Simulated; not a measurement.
All-electron atom: Cf LXII in [Kr] 4d1. Method: scalar-relativistic Kohn-Sham, PBE, spin-unpolarised, spherical densities, point nucleus; computed with a radial shooting solver on a logarithmic mesh with Libxc functionals.

Unscreened Slater integrals over Kohn-Sham orbitals (hartree).

integral,value
"F0(4d,4d)",3.2364
"F2(4d,4d)",1.6400
"F4(4d,4d)",1.1198
"F0(4d,4p)",3.2133
"F2(4d,4p)",1.6328
"G1(4d,4p)",2.0154
"G3(4d,4p)",1.2969
"F0(4d,4s)",3.3007
"G2(4d,4s)",1.6366
"F0(4d,3d)",4.1214
"F2(4d,3d)",1.2697
"F4(4d,3d)",0.64793
"G0(4d,3d)",0.39786
"G2(4d,3d)",0.51848
"G4(4d,3d)",0.41201
"F0(4p,4p)",3.2019
"F2(4p,4p)",1.6545
"F0(4p,4s)",3.2852
"G1(4p,4s)",2.1811
"F0(4p,3d)",4.0434
"F2(4p,3d)",1.1951
"G1(4p,3d)",0.38484
"G3(4p,3d)",0.39310
"F0(4s,4s)",3.3803
"F0(4s,3d)",4.2063
"G2(4s,3d)",0.42476
"F0(3d,3d)",7.2397
"F2(3d,3d)",3.7152
"F4(3d,3d)",2.3967

Derived for the open shells (J is the average intra-shell exchange parameter used in DFT+U). 4d: Racah B = F2/49 - 5 F4/441 = 0.02077 hartree, C = 35 F4/441 = 0.08887 hartree, C/B = 4.28, F4/F2 = 0.683, J = (F2 + F4)/14 = 0.1971 hartree.

Time and hardware: the calculation behind this took 0.12 s (wall time) on one thread (processor not recorded).
